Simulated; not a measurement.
**Strength of the Te–H bond: SiH3(TeH) → SiH3Te + H**

Species: SiH3(TeH), singlet; SiH3Te `[SiH3][Te]`, doublet; H atom, doublet. 

Shapes, held fixed at every level: PBE0-D4/def2-TZVP. Programs: an electronic-structure code. The zero-point and thermal change to 298 K, harmonic and unscaled (PBE0-D4/def2-TZVP), is -14.4 kJ/mol.

| level | kind | ΔH(298 K) (kJ/mol) | less CCSD(T)/def2-TZVPP | core time (sum over the molecules) |
| --- | --- | --- | --- | --- |
| PBE-D4/def2-TZVPP | GGA | +287.9 | -3.6 | 17 s |
| r2SCAN-D4/def2-TZVPP | meta-GGA | +286.0 | -5.5 | 58 s |
| BHLYP-D4/def2-TZVPP | global hybrid | +282.8 | -8.7 | 19 s |
| PBE0-D4/def2-TZVPP | global hybrid | +284.4 | -7.1 | 26 s |
| wB97X-V/def2-TZVPP | range-separated hybrid | +291.3 | -0.2 | 50 s |
| MP2/def2-SVP | perturbation theory | +262.5 | -29.0 | – |
| CCSD(T)/def2-SVP | coupled cluster or CI | +272.5 | -19.0 | 9.6 s |
| CCSD(T)/def2-TZVPP | coupled cluster or CI | +291.5 | 0.0 | 65 s |

The highest level, CCSD(T)/def2-TZVPP, gives ΔH(298 K) = +291.5 kJ/mol; the levels span +262.5 to +291.5. The column of differences is taken from that level and isn't an error. No measured value is set beside it here. Open shells run unrestricted unless RO is named. For atoms past krypton def2 sets carry core potentials with scalar relativity. Correlated rows may include outer-core shells of Te, which these sets cover unevenly. Core time is wall time times threads, on shared x86 and Arm servers, and rough.

Run times: 23 timed runs behind this (inputs of 5 to 11 atoms) took 1.4 s to 7 min of wall time each (median 6 s), on 2 to 4 threads of AMD EPYC 7R13 or Intel Xeon Platinum 8488C (where recorded), plus one NVIDIA H100 GPU for one of the runs. Some hosts and some GPUs were shared, and the program was a development build.
